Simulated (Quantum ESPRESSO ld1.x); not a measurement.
The potassium ion K11+, 8 electrons, occupied as [He] 2s2 2p4. All-electron calculation, non-relativistic Kohn-Sham, PW91, spin-unpolarised, spherical densities, point nucleus. Program: ld1.x of Quantum ESPRESSO 7.5.

Normalised radial functions P(r) = r R(r), r in bohr:

r             1s       2s
0.003305  0.5027   0.1518
0.003696  0.5581   0.1685
0.004134  0.6191   0.1869
0.004624  0.6860   0.2071
0.005172  0.7594   0.2292
0.005785  0.8395   0.2533
0.006471  0.9269   0.2796
0.007238  1.0217   0.3080
0.008096  1.1243   0.3388
0.008983  1.2267   0.3694
0.01005   1.3446   0.4046
0.01124   1.4704   0.4419
0.01257   1.6036   0.4813
0.01406   1.7437   0.5224
0.01573   1.8897   0.5648
0.01759   2.0403   0.6081
0.01967   2.1938   0.6514
0.02201   2.3479   0.6938
0.02461   2.4998   0.7342
0.02753   2.6463   0.7710
0.03079   2.7832   0.8026
0.03444   2.9063   0.8268
0.03853   3.0105   0.8413
0.04309   3.0906   0.8434
0.0482    3.1412   0.8302
0.05391   3.1573   0.7987
0.0603    3.1343   0.7458
0.06745   3.0686   0.6687
0.07544   2.9583   0.5648
0.08438   2.8033   0.4326
0.09363   2.6214   0.2839
0.1047    2.3893   0.0966
0.1171    2.1269  -0.1163
0.131     1.8442  -0.3498
0.1465    1.5530  -0.5970
0.1639    1.2660  -0.8481
0.1833    0.9954  -1.0916
0.2051    0.7517  -1.3140
0.2294    0.5428  -1.5014
0.2565    0.3728  -1.6404
0.287     0.2421  -1.7200
0.321     0.1478  -1.7334
0.359     0.0842  -1.6788
0.4015    0.0444  -1.5609
0.4491    0.0215  -1.3903
0.5024    0.0094  -1.1830
0.5619    0.0037  -0.9582
0.6285    0.0013  -0.7357
0.703     0.0004  -0.5330
0.7863    0.0001  -0.3625
0.8795    0.0000  -0.2298
0.9759    0.0000  -0.1401
1.092     0.0000  -0.0752
1.221     0.0000  -0.0366
1.366     0.0000  -0.0160
1.527     0.0000  -0.0062
1.708     0.0000  -0.0021
1.911     0.0000  -0.0006
2.137     0.0000  -0.0001
2.391     0.0000  0.0000
2.674     0.0000  0.0000
2.991     0.0000  0.0000

1s: eigenvalue -3885.0 eV, 0 radial nodes, <r> = 0.0814 bohr, 90 % of the charge inside 0.145 bohr. 2s: eigenvalue -665.09 eV, 1 radial node at r = 0.110 bohr, <r> = 0.369 bohr, 90 % of the charge inside 0.570 bohr.

Time and hardware: the calculation behind this took 0.57 s on one thread (processor not recorded).
